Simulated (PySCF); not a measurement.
Isomers C₆H₁₄O₂Si:

A. `CO[C@H](OC1CC1)[SiH2]C`
B. SMILES CC([Si@H](C)OC=O)(C)C
C. SMILES CC(C)(C)C(=O)C[SiH2]O
D. SMILES [C@@H]1([C@@H](C)O)C[C@@H](OC)[SiH2]1

Spectrum 1. 13C{1H} NMR (computed): δ 109.2 (CH), 64.7 (CH3), 62.0 (CH), 10.3 (CH2), 9.1 (CH2), -11.4 (CH3).

Spectrum 2. 13C{1H} NMR (computed): δ 77.4 (CH), 74.9 (CH), 59.9 (CH3), 36.3 (CH2), 32.9 (CH), 26.6 (CH3).

Spectrum 3. 13C{1H} NMR (computed): δ 165.9 (CH), 27.3 (CH3), 21.2 (C), -5.8 (CH3).

Spectrum 4. 13C{1H} NMR (computed): δ 226.1 (C), 47.8 (C), 31.0 (CH2), 28.3 (CH3).

- geometry: GFN2-xTB
- NMR shieldings at PBE0/pcSseg-1/GIAO
- program: PySCF 2.14.0 with density-fitted response routines
- one conformer, no solvent model, fast rotation and ring inversion assumed for equivalent nuclei, relativity neglected

δ = σ(ref) − σ, references computed at the same level: 13C (186.93 ppm) against TMS. Shifts are as computed. Against solution values, carbons near 30 ppm lie about +3 ppm off and those near 130 ppm about +5 ppm. Of 1309 compounds with measured shifts, 239 miss one by over three times the rms of a fit or turn the order of signals round; such compounds aren't used in these exercises.

Problem. Match each spectrum to its structure.

Solution. 1–A, 2–D, 3–B, 4–C.

- Spectrum 1 (A): 6 13C signals; δC 109.2 is an sp3 carbon bearing two oxygens; δC 64.7 is a methyl carbon bonded to O.
- Spectrum 2 (D): 6 13C signals; δC 77.4 is an sp3 CH bonded to O and Si; δC 74.9 is an sp3 CH bonded to O.
- Spectrum 3 (B): 4 13C signals; δC 27.3 is a methyl carbon; δC -5.8 is a methyl carbon bonded to Si.
- Spectrum 4 (C): 4 13C signals; δC 226.1 is a ketone carbonyl carbon; δC 47.8 is a quaternary sp3 carbon α to a carbonyl.

Time and hardware: 4 timed runs behind this (PBE0/pcSseg-1 NMR shielding; inputs of 23 atoms) took 57 s to 1.9 min of wall time each, on one thread of Arm Neoverse N1 or Arm Neoverse V1. The hosts were shared, so the times are rough.
